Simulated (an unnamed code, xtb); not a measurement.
One start relaxed at several levels (xtb for GFN2-xTB, else the unnamed code in def2-TZVP with def2 ECPs; the unnamed code runs restricted): Pb2Br2, start arrangement: trans-bent.

```xyz
4

Pb    -0.4512    -0.9564    -1.0067
Pb     0.4512     0.9564     1.0067
Br    -0.7400    -3.5301    -0.3610
Br     0.7400     3.5301     0.3610
```
Charge 0, spin multiplicity 1.

The start has about C2h symmetry, which a relaxation tends to keep; saddle points are then followed down their imaginary modes, and whether a run stops on one can hang on numerical noise. Bonds are judged by distance (1.2 times the sum of covalent radii, 1.32 for bridging hydrogen, 1.5 where pieces are held stiffly; atoms across a flat four-ring of two O, N, S or halogen bridges, and doubly bridged s-block atoms, are not joined).

| level | first stationary point | lowering from it (kcal/mol) | final structure | point group | Br–Pb bonds (Å) | Pb–Pb bonds (Å) | lowest mode (cm⁻¹) | rough cost (core-s, shared machine) |
|---|---|---|---|---|---|---|---|---|
| GFN2-xTB | minimum | 0.0 | network as at the start; a trans-bent chain Br–Pb–Pb–Br | C2h | 2.607 | 2.645 | 26 | - |
| PBE0-D3(BJ) | first-order saddle, 44i cm⁻¹ (smaller imaginary values count as noise) | 44.1 | three-dimensional, 5 bonds (2 Br with 2 neighbours, 2 Pb with 3 neighbours) | C2v | 2.845 to 2.846 | 2.980 | 72 | 600 |

Spin–orbit coupling is left out, which matters for heavy atoms.
GFN2-xTB: Another start of this set ends 34.2 kcal/mol lower at this level (three-dimensional, 5 bonds (2 Br with 2 neighbours, 2 Pb with 3 neighbours); C2v).
GFN2-xTB: Another run has a much lower point of the same bonds, symmetry and general shape, so this may be another electronic state.
